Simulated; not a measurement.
Reactions of C$_{2}$H$_{7}$FOSi (`CO[SiH](C)F`).

Program: an electronic-structure code. Geometries: PBE0-D4/def2-TZVP. ΔE: electronic, gas phase. CCSD(T)/CBS is the MP2 limit (def2-TZVPP, def2-QZVPP) plus CCSD(T) − MP2 in def2-TZVPP, frozen cores. This one scheme is used for every species. Functionals use def2-TZVPP. For Mg outer-core shells are correlated without core-valence functions, which leaves a few kJ/mol of doubt a bond. Each species was taken in one conformer, which may not be the lowest.

```csv
reaction,B2PLYP (kJ/mol),CCSD/CBS(def2) (kJ/mol)
`CO[SiH](C)F` + `N=C=O` → `CO[SiH](F)N=C=O` + CH₄,-108,-108
`CO[SiH](C)F` + `[NH2][Mg][OH]` → `C[O][Mg][NH2]` + `CO[SiH2]F`,108,113
`CO[SiH](C)F` + CH₃NH₂ → `CN[SiH](C)F` + CH₃OH,48,46
`CO[SiH](C)F` + `N[SiH](O)O` → `C[SiH](F)N[SiH](O)O` + CH₃OH,42,38
`CO[SiH](C)F` + NH₃ → `CO[SiH](C)N` + H–F,103,98
`CO[SiH](C)F` + `CCCCC` → `CCC(C)CC` + `CO[SiH2]F`,58,55
`CO[SiH](C)F` + `[SiH3][O][Mg][SH]` → `C[S][Mg][O][SiH3]` + `C[SiH](O)F`,-18,-20
`CO[SiH](C)F` + `O[SiH2]O` → `C[SiH](F)O[SiH2]O` + CH₃OH,-13,-17
`CO[SiH](C)F` + H–F → `C[SiH](F)F` + CH₃OH,-43,-39
`CO[SiH](C)F` + `N[SiH3]` → `C[SiH](F)N[SiH3]` + CH₃OH,42,37
```

(1) Give the CCSD(T)/CBS values in the same order. (Estimate.)

Largest T1 diagnostic: 0.018, for `N=C=O`.

Answers

(1) The calculation gave: -106, 114, 45, 36, 95, 53, -22, -16, -37, 36 kJ/mol.

Wall times of runs on species here: PBE0-D4/def2-TZVP vibrational analysis (19 runs), 1.2 s to 3.5 min each. They ran on 2 to 4 threads of various AMD EPYC and Arm Neoverse processors (where recorded), plus one NVIDIA H100 GPU for 2 of the runs. Some shared hosts and GPUs; development build.
